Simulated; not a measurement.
Ac70+, configuration [Ar] 3d1 (the NIST ground configuration).

All-electron calculation, scalar-relativistic Kohn-Sham, PBEsol, spin-polarised, spherical densities, finite nucleus; open shells are filled with parallel spins first (spin-orbit coupling, left out, can overturn this in heavy ions); Fermi nuclear charge, rms radius 5.6697 fm. Program: a radial shooting solver on a logarithmic mesh with Libxc functionals.

Energy parts (hartree):
total: -19999.1259
kinetic: 23972.6402
electron-nucleus: -45751.6987
Hartree: 2006.6708
exchange-correlation: -226.7382

Orbitals (lengths in bohr, moments of r in powers of bohr; r(90%) holds 90 % of the orbital's charge):
| orbital | occ. | eigenvalue (hartree) | <r^4> | r(90%) |
|---|---|---|---|---|
| 1s up | 1 | -4142.413 | 2.334e-07 | 0.0265 |
| 1s down | 1 | -4142.408 | 2.334e-07 | 0.0265 |
| 2s up | 1 | -932.3587 | 0.00003133 | 0.0932 |
| 2s down | 1 | -932.0937 | 0.00003130 | 0.0931 |
| 2p up | 3 | -817.2527 | 0.00002723 | 0.0899 |
| 2p down | 3 | -817.0293 | 0.00002720 | 0.0899 |
| 3s up | 1 | -363.1579 | 0.0009000 | 0.215 |
| 3s down | 1 | -362.8349 | 0.0009014 | 0.215 |
| 3p up | 3 | -330.0437 | 0.0009771 | 0.220 |
| 3p down | 3 | -329.7250 | 0.0009790 | 0.220 |
| 3d up | 1 | -305.1272 | 0.0006675 | 0.201 |
| 3d down | 0 | -304.7171 | 0.0006695 | 0.201 |

The highest occupied level is 3d up at -8302.9 eV. The density falls to 0.001 e/bohr^3 at r = 0.48 bohr. Spin moment in Bohr magnetons: 1. The spin density at the nucleus is -60.5 e/bohr^3 (1s -10.7, 2s -183.1, 3s 133.3). Summed over all electrons, <r^2> = 0.2529 bohr^2, which gives a Langevin (diamagnetic) susceptibility term of -0.2 x 10^-6 cm^3/mol. The electron density at the nucleus is 5.28e+06 e/bohr^3 (large components only).

The calculation behind this took 0.1 s of wall time on one thread (processor not recorded).
